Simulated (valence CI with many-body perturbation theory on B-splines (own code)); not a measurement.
Values are calculated unless marked as measured or tabulated.
**Hyperfine factors and g values of Ra23+**

Level of theory: configuration interaction combined with many-body perturbation theory (CI+MBPT): five valence electrons over a frozen Dirac-Fock core [Kr] 4d10 4f14, a basis of 9 s, 9 p, 8 d, 6 f, 3 g, 1 h functions for each j, with the one-electron correlation potential Σ1, the two-electron term Σ2, the three-electron term Σ3, Breit, model QED; selected CI, second order for the rest (own B-spline code, finite nucleus).

No measured spectrum was set against this ion. As an estimate, levels hold to about 250 cm⁻¹ or 0.2 % of their energy and the worst to 1 %, as in measured heavy ions of charge 2 to 7; those with d or f electrons hold less well. The list stops below the first excitations out of the core.

A/g_I is the dipole constant over the nuclear g factor μ/I (μ in nuclear magnetons, uniformly magnetised nucleus), B/Q the quadrupole constant per barn. Both hold the static response of the core; the bare values leave it out. Large factors of s and p1/2 electrons are usually good to 5 to 10 %; those of open d and f shells near neutrality can be off by tens of per cent, and small factors of p3/2, d and f electrons come from cancelling terms and can be off by a factor of two or in sign, in half-filled shells by more. B is blank for J = 1/2, where it vanishes, and for nearly pure S terms. Energies count from the lowest level.

Levels are named by their leading jj configuration (3d3/2^4 stands for four electrons in 3d with j = 3/2), which in mixed levels can hold well under half, so a name can repeat and another be missing.

```
                     Level  E (cm⁻¹)      g  A/g_I (MHz)  A/g_I bare  B/Q (MHz/b)  B/Q bare
(5s^2 5p1/2^2 5p3/2) J=3/2         0  1.369        21500       19400        45200     42500
(5s^2 5p1/2 5p3/2^2) J=3/2    371140  1.457       -29700      -29700         6890      6530
(5s^2 5p1/2 5p3/2^2) J=5/2    395390  1.198        74900       71000         -117     -92.0
(5s^2 5p1/2 5p3/2^2) J=1/2    426140  0.663       285000      273000                       
(5s^2 5p1/2^2 5d3/2) J=3/2    730780  0.796         7020        6650         5370      4470
      (5s^2 5p3/2^3) J=3/2    802110  1.305        23100       21100       -52300    -49300
(5s^2 5p1/2^2 5d5/2) J=5/2    806020  1.356        90900       86300          256      -234
(5s 5p1/2^2 5p3/2^2) J=5/2    862530  1.334       103000       97600        21100     19600
```

Time and hardware: the calculation behind this took 1.9 min (wall time) on one thread of Arm Neoverse V2. The host was shared, so the time is rough.
